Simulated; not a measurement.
Reaction (substitution at a C–Ge bond): `C=[CH][GeH2][CH2]F` + `[OH][AlH2]` → `C=C[O][AlH2]` + `F[CH2][GeH3]`

Calculated with an electronic-structure code (gas phase, PBE0-D4/def2-TZVP geometries, no zero-point term in ΔE). CBS: MP2 limit from def2 TZ/QZ plus the TZ coupled-cluster correction, frozen cores. This one scheme is used for every species. DFT in def2-TZVPP. For Ge outer-core shells are correlated without core-valence functions, which leaves a few kJ/mol of doubt a bond. Scalar relativity is left out up to krypton. Each species was taken in one conformer, which may not be the lowest.

| species | ωB97X-V energy (Eh) |
| --- | --- |
| `C=[CH][GeH2][CH2]F` | -2295.16419 |
| `[OH][AlH2]` | -319.46996 |
| `C=C[O][AlH2]` | -396.85840 |
| `F[CH2][GeH3]` | -2217.75939 |

Question: Work out ΔE.

Answer: ΔE = (-396.85840) + (-2217.75939) − (-2295.16419) − (-319.46996) = 0.01636 Eh = +43.0 kJ/mol. CCSD(T)/CBS gives +55.9 kJ/mol.

Largest T1 diagnostic among the species: 0.013.

The D4 term adds +3.1 kJ/mol with B3LYP and +1.9 kJ/mol with PBE0; it sums over pairs of atoms, weighted by their polarisabilities, and B3LYP, whose exchange is more repulsive, gets the larger term. In def2-TZVPP, CCSD(T) changes the Hartree–Fock value by +16.4 kJ/mol (the triples alone add +1.1 kJ/mol) and MP2 changes it by +22.9 kJ/mol.

B3LYP here is the variant with VWN-RPA as its local correlation; programs differ in this.

Wall times of runs on species here (5 to 12 atoms): PBE0-D4/def2-TZVPP single point (4 runs), 0.7 to 3.7 s each on 2 to 4 threads; PBE0-D4/def2-TZVP vibrational analysis (3 runs), 22 s to 2.1 min each on 2 threads. The processor was Arm Neoverse V1 (where recorded). Some hosts were shared, so the times are rough. The program was a development build.
